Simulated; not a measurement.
Starting geometry of a relaxation: H8O3Si3 (intended: SMILES O[SiH2][Si](O)(O)[SiH3]), torsions set: O1-Si2-Si3-Si6 = 120 deg, H7-O1-Si2-Si3 = -120 deg, Si2-Si3-O4-H10 = 60 deg.

```xyz
14

O     -2.1589    -1.7329    -0.6349
Si    -1.6357    -0.3514     0.2385
Si     0.5869    -0.4002     0.4478
O      1.1996    -1.8041    -0.3260
O      1.0097    -0.4298     2.1114
Si     1.4472     1.4212    -0.5166
H     -2.6131    -1.3660    -1.4347
H     -2.2540    -0.3460     1.5726
H     -2.0251     0.8645    -0.4905
H      0.9201    -1.7119    -1.2715
H      0.6251     0.4033     2.4840
H      0.9165     2.6191     0.1506
H      1.0695     1.4410    -1.9374
H      2.9120     1.3931    -0.3933
```
Charge 0, spin multiplicity 1.

### Question
Describe the outcome of relaxing it with PBE0/def2-TZVP, restricted as run.

### Answer
After 24 energy evaluations the energy has fallen by 20.2 kcal/mol and the intended bonds are there. The end point (C1): minimum. The set torsions now read 134, 180, -26°.

Final geometry:
Bond lengths (Å): O1–Si2 1.665, O1–H7 0.958, Si2–Si3 2.355, Si2–H8 1.491, Si2–H9 1.493, Si3–O4 1.652, Si3–O5 1.653, Si3–Si6 2.349, O4–H10 0.962, O5–H11 0.959, Si6–H12 1.489, Si6–H13 1.487, Si6–H14 1.491; angles (°): Si2–O1–H7 118.4, O1–Si2–Si3 100.5, O1–Si2–H8 111.1, O1–Si2–H9 110.6, Si3–Si2–H8 114.5, Si3–Si2–H9 113.1, H8–Si2–H9 106.9, Si2–Si3–O4 105.1, Si2–Si3–O5 105.2, Si2–Si3–Si6 117.6, O4–Si3–O5 113.1, O4–Si3–Si6 105.6, O5–Si3–Si6 110.2, Si3–O4–H10 114.9, Si3–O5–H11 117.6, Si3–Si6–H12 110.1, Si3–Si6–H13 111.3, Si3–Si6–H14 110.4, H12–Si6–H13 108.4, H12–Si6–H14 107.9, H13–Si6–H14 108.7.

Bonds are judged by distance (1.2 times the sum of covalent radii, 1.32 for bridging hydrogen, 1.5 where pieces are held stiffly; atoms across a flat four-ring of two O, N, S or halogen bridges, and doubly bridged s-block atoms, are not joined).

The first relaxation and Hessian took about 10 core-minutes (a rough figure).
